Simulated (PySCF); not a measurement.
**Structure from NMR data**

Molecular formula: C7H12NPSi. Simulated spectra:

1H NMR (600 MHz, computed): δ 9.38 (m, 1H), 9.17 (m, 1H), 8.77 (m, 1H), 0.33 (s, 9H).

13C{1H} NMR (computed): δ 177.0 (C), 162.4 (CH), 155.1 (CH), 154.4 (CH), -0.8 (CH3, 3C).

[PySCF 2.14: coordinates at the GFN2-xTB level; σ from GIAO-PBE0/pcSseg-1; fast rotation and ring inversion assumed for equivalent nuclei; one conformer; gas phase; relativity neglected]

Chemical shifts δ = σref − σ; 1H (σref 31.72), 13C (σref 186.93) against TMS, all at this level.

Q: Which candidate is it?
A. C[Si](C)(C)c1cpccn1
B. CC(C)c1cnc([SiH3])cp1
C. C[Si](C)(C)c1ncccp1
D. C[Si](C)(C)c1ccpcn1

A: A. 

- 5 carbon signals for 7 carbons: some carbons are equivalent by symmetry or fast rotation.
- Carbon types of the structure: 1 × C, 3 × CH, 3 × CH3, which accounts for all hydrogens.
- δC 177.0: substituted aromatic carbon next to a ring nitrogen.
- δC 162.4, 155.1: aromatic CH.
- δC 154.4: aromatic CH next to a ring nitrogen; the adjacent pyridine-type nitrogen withdraws density from it.
- δH 9.38: hydrogen on an aromatic CH next to a ring nitrogen; ring current plus the neighbouring ring nitrogen.
- δH 9.17, 8.77: hydrogen on an aromatic CH; it sits in the deshielding region of the aromatic ring current.

The others: C[Si](C)(C)c1ccpcn1 has carbons computed at 189.5, 173.2, 172.0, 132.6, -1.4; C[Si](C)(C)c1ncccp1 has carbons computed at 223.2, 175.4, 148.6, 125.0, 0.7; CC(C)c1cnc([SiH3])cp1 would give 6 carbon signals, not 5.

Splittings by 31P in the carbon and heteronuclear signals aren't shown, as no couplings were computed. Shifts are as computed. Against solution values, carbons near 30 ppm lie about +3 ppm off and those near 130 ppm about +5 ppm. Of 1211 compounds with measured shifts, 218 miss one by over three times the rms of a fit or turn the order of signals round; such compounds aren't used in these exercises. Multiplicities follow the n + 1 count of equivalent neighbours, as no J values were calculated; m marks all less simple cases, F and P coupling included.

Time and hardware: 4 timed runs behind this (PBE0/pcSseg-1 NMR shielding; inputs of 22 atoms) took 34 s to 2 min of wall time each, on one thread of AMD EPYC 9R45 or Intel Xeon Platinum 8488C (where recorded). Some hosts were shared, so the times are rough.
